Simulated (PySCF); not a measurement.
# Finite-field polarisability of At⁺ (astatine, charge +1)

[Xe] 4f14 5d10 6s2 6p4, high-spin 3P determinant. Computed with PySCF 2.14 in aug-cc-pwCVDZ-PP with ECP60MDF (6s5p4d1f, 48 functions), with a scalar-relativistic core potential. Frozen: 5s2 5p6 5d10. Energy changes in a uniform field (μhartree):

```tsv
axis	F (au)	HF	MP2	CCSD	CCSD(T)
x	0.003	-102.431	-102.111	-102.164	-102.276
x	0.006	-409.769	-408.491	-408.704	-409.155
y	0.0028	-101.960	-102.842	-103.379	-103.561
y	0.0056	-407.932	-411.467	-413.619	-414.348
```

By symmetry the remaining axis equals x.

(1) Derive α along x at CCSD(T) from the two fields.

(2) And the mean polarisability at each level?

Spin-orbit coupling is strong in this species (close to jj coupling), so the high-spin LS determinant is a model state, not a physical level.

A double-zeta set is small for polarisabilities.

## Answers

(1) With ΔE = −αF²/2 − γF⁴/24, α = −(16 ΔE(F) − ΔE(2F))/(6F²) = 22.73 bohr³.

(2) The components xx, yy, zz at CCSD(T) are 22.73, 26.42, 22.73, the third axis being equal by symmetry to one of the two computed. Means: HF 23.84, MP2 23.87, CCSD 23.92, CCSD(T) 23.96 bohr³.
